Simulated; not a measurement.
## Molecular dynamics of C2H7NOSi

Input:

```yaml
crystal:
  periodic: [false, false, false]
  atoms:
    - { symbol: "N", position_ang: [-1.439435, -0.644834, 1.373083] }
    - { symbol: C, position_ang: [-0.386478, -0.719741, 0.506394] }
    - { symbol: C, position_ang: [0.443327, 0.366569, 0.134289] }
    - { symbol: O, position_ang: [-0.35003, 1.671607, -1.540302] }
    - { symbol: Si, position_ang: [0.96466, 0.788871, -1.63268] }
    - { symbol: H, position_ang: [-1.808409, -1.495315, 1.774752] }
    - { symbol: H, position_ang: [-1.562576, 0.196731, 1.920254] }
    - { symbol: H, position_ang: [-0.400509, -1.592426, -0.159184] }
    - { symbol: H, position_ang: [0.814207, -0.760594, 0.943712] }
    - { symbol: H, position_ang: [0.451606, 1.203902, 0.843846] }
    - { symbol: H, position_ang: [1.018988, -0.475188, -2.447777] }
    - { symbol: H, position_ang: [2.331646, 1.405119, -1.682488] }
basis:
  gaussian: { orbitals: def2-SVP }
hamiltonian:
  xc: pbe0
  dispersion: d4
md:
  timestep: 0.5
  n_steps: 200
  ensemble: nve
  temperature: 100.0
  initial_velocities: maxwell_boltzmann
  seed: 8725
```

Launched with:

```bash
$ dft run input.yaml --threads 2 --pin off --max-ram 3072MiB --backend cpu --events-out ev --progress --plain --runs-dir out
```

It starts at the highest image of a converged band. Of that band: The profile has 2 maxima (images 2, 4) with wells between them (image 3): this band takes more than one step, which may be the mechanism or a detour left from its start path. Neighbouring images differ by up to 2.1 eV, so the band resolves the path poorly. A vibrational analysis at the climbing image gives one clearly imaginary mode, 825i cm⁻¹: a first-order saddle point.

Output, in part (step lines, the closing report, with atoms numbered from 0):

```
md step     0: t =     0.00 fs  T =   100.0 K  F+E_penalty+E_count = -13583.60919080 eV  E_kin = 0.129260 eV  conserved = -13583.47993080 eV  (28 SCF iters)
md step     1: t =     0.50 fs  T =    98.3 K  F+E_penalty+E_count = -13583.60699879 eV  E_kin = 0.127093 eV  conserved = -13583.47990604 eV  (31 SCF iters)
md step     2: t =     1.00 fs  T =    93.6 K  F+E_penalty+E_count = -13583.60087039 eV  E_kin = 0.121035 eV  conserved = -13583.47983499 eV  (26 SCF iters)
md step     3: t =     1.50 fs  T =    86.8 K  F+E_penalty+E_count = -13583.59193337 eV  E_kin = 0.112193 eV  conserved = -13583.47974037 eV  (26 SCF iters)
md step     4: t =     2.00 fs  T =    78.9 K  F+E_penalty+E_count = -13583.58168654 eV  E_kin = 0.102037 eV  conserved = -13583.47964936 eV  (26 SCF iters)
md step     5: t =     2.50 fs  T =    71.2 K  F+E_penalty+E_count = -13583.57157136 eV  E_kin = 0.091987 eV  conserved = -13583.47958482 eV  (25 SCF iters)
md step     6: t =     3.00 fs  T =    64.3 K  F+E_penalty+E_count = -13583.56261256 eV  E_kin = 0.083054 eV  conserved = -13583.47955835 eV  (25 SCF iters)
md step     7: t =     3.50 fs  T =    58.5 K  F+E_penalty+E_count = -13583.55523109 eV  E_kin = 0.075662 eV  conserved = -13583.47956873 eV  (26 SCF iters)
[... lines left out ...]
Total energy: -13584.63564382 eV, -499.2261519135 hartree
Atom 0 at    -1.417504    -0.367724     1.294125 Å, force    -0.823368     0.788254     1.127380 eV/Å
Atom 1 at    -0.358401    -0.730288     0.453427 Å, force     0.754656    -1.512872    -1.637743 eV/Å
Atom 2 at     0.291865     0.500123    -0.060765 Å, force     0.031809     0.933211    -1.112756 eV/Å
Atom 3 at    -0.501368     1.223550    -1.098874 Å, force     2.021228    -0.624225    -0.190108 eV/Å
Atom 4 at     1.112966     0.847545    -1.719813 Å, force    -1.604272    -0.497609     2.255800 eV/Å
Atom 5 at    -2.293035    -0.851989     1.238085 Å, force    -0.249395    -0.422630    -0.145710 eV/Å
Atom 6 at    -1.040414    -0.395948     2.229326 Å, force    -0.657613     0.050785     0.485849 eV/Å
Atom 7 at    -0.618403    -1.420876    -0.378589 Å, force    -0.239392     0.163868     0.257902 eV/Å
Atom 8 at     0.392421    -1.254733     1.052529 Å, force     0.596550    -0.406459    -0.123629 eV/Å
Atom 9 at     0.423282     1.037065     0.887469 Å, force     0.500676     1.133688    -0.406670 eV/Å
Atom 10 at     1.289199    -0.402179    -2.521597 Å, force    -0.099693     0.443297    -0.291813 eV/Å
Atom 11 at     2.127302     1.931290    -1.840213 Å, force    -0.231187    -0.049308    -0.218502 eV/Å
Dipole moment:     0.326463    -0.363888     0.071924 e Å
```

The steps, from the saved trajectory:

```
time (fs)  T (K)  potential energy less start (eV)  conserved less start (meV/atom)
      0.0    100                             0.000                             0.00
      3.0     64                             0.047                             0.03
      6.0     39                             0.079                             0.03
      9.0     44                             0.073                             0.02
     12.0     61                             0.051                             0.03
     15.0     93                             0.010                             0.02
     18.0    120                            -0.026                             0.03
     21.0    169                            -0.090                             0.01
     24.0    205                            -0.135                             0.02
     27.0    271                            -0.220                             0.01
     30.0    341                            -0.312                             0.01
     33.0    391                            -0.376                             0.00
     36.0    415                            -0.407                             0.03
     39.0    519                            -0.541                             0.03
     42.0    724                            -0.806                             0.03
     45.0   1014                            -1.181                            -0.01
     48.0   1224                            -1.454                            -0.05
     51.0   1151                            -1.360                            -0.13
     54.0    656                            -0.719                             0.04
     57.0    463                            -0.468                             0.04
     60.0    644                            -0.703                            -0.07
     63.0    709                            -0.788                            -0.03
     66.0    725                            -0.808                            -0.01
     69.0    739                            -0.826                            -0.05
     72.0    668                            -0.734                             0.00
     75.0    638                            -0.695                            -0.03
     78.0    619                            -0.671                             0.00
     81.0    684                            -0.755                            -0.02
     84.0    786                            -0.887                            -0.01
     87.0    905                            -1.041                            -0.09
     90.0    757                            -0.850                            -0.06
     93.0    476                            -0.486                             0.03
     96.0    494                            -0.509                             0.03
     99.0    812                            -0.921                            -0.07
```

The run went to its last step. The conserved energy stayed within 0.13 meV per atom of its start (net change -0.077 meV per atom), so the integration is sound. The system heated up, since it started high on the potential surface and ran downhill. A run of 0.1 ps of so small a system gives no equilibrium averages. The orbitals stay closed-shell, which can raise the energy where a bond breaks towards radicals; this wasn't checked here.

The step under study would form O4–H10 and break C3–H10. These pairs go: O4–H10 2.56 → 2.20 Å, C3–H10 1.10 → 1.10 Å. In the last frame they stand as before the step (other bonds may differ from the relaxed reactants and products). Also joined: C3–O4 2.27 → 1.49 Å. It ends as one piece, C2H7NOSi. Pairs count as bonded within 1.25 times the sum of covalent radii (0.12 Å more for H–H).

Last frame:

```xyz
12
Properties=species:S:1:pos:R:3
N -1.417 -0.368 1.294
C -0.358 -0.730 0.453
C 0.292 0.500 -0.061
O -0.501 1.224 -1.099
Si 1.113 0.848 -1.720
H -2.293 -0.852 1.238
H -1.040 -0.396 2.229
H -0.618 -1.421 -0.379
H 0.392 -1.255 1.052
H 0.423 1.037 0.887
H 1.289 -0.402 -2.522
H 2.127 1.931 -1.840
```

The run took 3.3 min on 2 threads of AMD EPYC 9R45 96-Core Processor (Zen 5), on a shared host, peak memory 0.26 GiB.
